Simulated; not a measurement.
## Worked example: C2H6Te2 → 2 CH3Te

Species: C2H6Te2 `C[Te][Te]C`, singlet; CH3Te `C[Te]`, doublet. 

Shapes, held fixed at every level: PBE0-D4/def2-TZVP. Flexible molecules stand in one conformer, not always the lowest. Programs: an electronic-structure code. The zero-point and thermal change to 298 K, harmonic and unscaled (PBE0-D4/def2-TZVP), is -11.2 kJ/mol.

At CCSD(T)/def2-TZVPP; 1 Eh = 2625.50 kJ/mol:

| species | energy (Eh) |
| --- | --- |
| C2H6Te2 | -614.590500 |
| CH3Te | -307.255345 |

Task: Work out ΔH(298 K) of the reaction at this level.

Result: 
1. Products less reactants: 2 × (-307.255345) − [(-614.590500)] = 0.079810 Eh = +209.5 kJ/mol.
2. With the thermal change: +209.5 + (-11.2) = +198.3 kJ/mol.

Other levels give +85.4 (HF/def2-TZVPP) to +220.3 kJ/mol (MP2/def2-TZVPP). No measured value is set beside it here. Open shells run unrestricted. For atoms past krypton def2 sets carry core potentials with scalar relativity. Outer-core shells of Te are correlated, in sets that cover them unevenly.

Run times: 12 timed runs behind this (inputs of 5 to 10 atoms) needed 4 s to 4.6 min of wall time each (median 18 s), on 2 to 4 threads of AMD EPYC 7B13 (where recorded). Some hosts were shared with other jobs. The program was a development build.
